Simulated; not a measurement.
`[CH3][Al]([CH3])[SeH]` + `N[CH](F)[SnH3]` → `[CH3][Al]([CH3])[SnH3]` + `NC(F)[SeH]`  (redistribution)

Computed with an electronic-structure code on PBE0-D4/def2-TZVP structures; ΔE is electronic, products minus reactants. CBS: MP2 limit from def2 TZ/QZ plus the TZ coupled-cluster correction, frozen cores. DFT in def2-TZVPP. B3LYP here is the variant with VWN-RPA as its local correlation; programs differ in this. def2 core potentials past Kr. For Se, Sn outer-core shells are correlated without core-valence functions, which leaves a few kJ/mol of doubt a bond. Scalar relativity is left out up to krypton. One conformer a species, not always the lowest.

| level | ΔE (kJ/mol) | difference from CCSD(T)/CBS |
| --- | --- | --- |
| PBE-D4 | 92.8 | -12.2 |
| r2SCAN-D4 | 100.7 | -4.3 |
| PBE0-D4 | 96.3 | -8.7 |
| B3LYP-D4 | 100.6 | -4.4 |
| ωB97X-V | 104.4 | -0.6 |
| B2PLYP | 103.5 | -1.5 |
| PBE | 92.0 | -13.0 |
| r2SCAN | 100.5 | -4.5 |
| PBE0 | 95.6 | -9.4 |
| HF/def2-TZVPP | 107.6 | 2.6 |
| MP2/def2-TZVPP | 108.2 | 3.2 |
| CCSD/def2-TZVPP | 104.8 | -0.2 |
| CCSD(T)/def2-TZVPP | 104.5 | -0.5 |
| SCS-MP2/def2-QZVPP | 107.4 | 2.4 |
| HF/CBS(def2) | 107.4 | 2.4 |
| CCSD/CBS(def2) | 105.4 | 0.4 |
| CCSD(T)/CBS | 105.0 | 0 |

Largest T1 diagnostic among the species: 0.013.

From PBE to PBE0 (25 % exact exchange), in def2-TZVPP and without D4, ΔE moves by +3.6 kJ/mol.

CCSD(T)/CBS has its own doubt, a few kJ/mol and more with outer-core shells, so smaller differences from it don't rank the levels.

Wall-clock times of runs on species here (8 to 13 atoms): PBE-D4/def2-TZVPP single point (4 runs), 1.6 to 3 s each; r2SCAN-D4/def2-TZVPP single point (4 runs), 2.6 to 6 s each; MP2/def2-QZVPP single point (4 runs), 15 to 28 s each; CCSD(T)/def2-TZVPP single point (4 runs), 59 s to 4.9 min each. They ran on 2 to 4 threads of various Arm Neoverse and Intel Xeon processors (where recorded). Some hosts were shared, and the program was a development build.
